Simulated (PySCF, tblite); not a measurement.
Compound: C₆H₁₂GaNO.
Structure used (GFN2-xTB), in Å, numbered top down from 1:
```xyz
21
C6H12GaNO angstrom
C     -2.3131    1.5465   -0.3116
C     -2.8319    0.2035    0.2202
Ga    -2.1341   -1.3544   -0.8741
N     -0.1740   -1.2876   -0.4397
C      0.9248   -0.9857   -0.2917
C      2.2789   -0.5836   -0.0587
C      2.7260   -0.9497    1.3606
C      2.4091    0.9243   -0.3274
O      2.9640    1.6772    0.4069
H     -1.2250    1.6034   -0.2290
H     -2.5739    1.6632   -1.3651
H     -2.7389    2.3867    0.2392
H     -3.9307    0.2198    0.2029
H     -2.5590    0.0967    1.2800
H     -1.8688   -1.1653   -2.3921
H     -2.3444   -2.8244   -0.4523
H      2.9172   -1.0818   -0.8027
H      2.7084   -2.0266    1.5031
H      3.7358   -0.5810    1.5195
H      2.0702   -0.4850    2.0926
H      1.9507    1.2383   -1.2811
```

Jobs on this species (21 atoms, 94 electrons) with PySCF (density fitting) and tblite. Hardware of each: one thread of an Arm Neoverse N1, no GPU, on a shared host. The host was shared with other jobs, so the times are rough.

```csv
level and settings,work,basis functions,SCF cycles,wall time
PBE0/pcSseg-1,"shieldings, charges and field gradients, density and orbital grids written",237,?,?
GFN2-xTB,Hessian by finite differences,–,–,–
GFN2-xTB,L-BFGS relaxation,–,–,–
```

**Question.** Fill in the missing figures.

**Answer.** 
- PBE0/pcSseg-1; shieldings, charges and field gradients, density and orbital grids written: 2.6 min, 14 SCF cycles
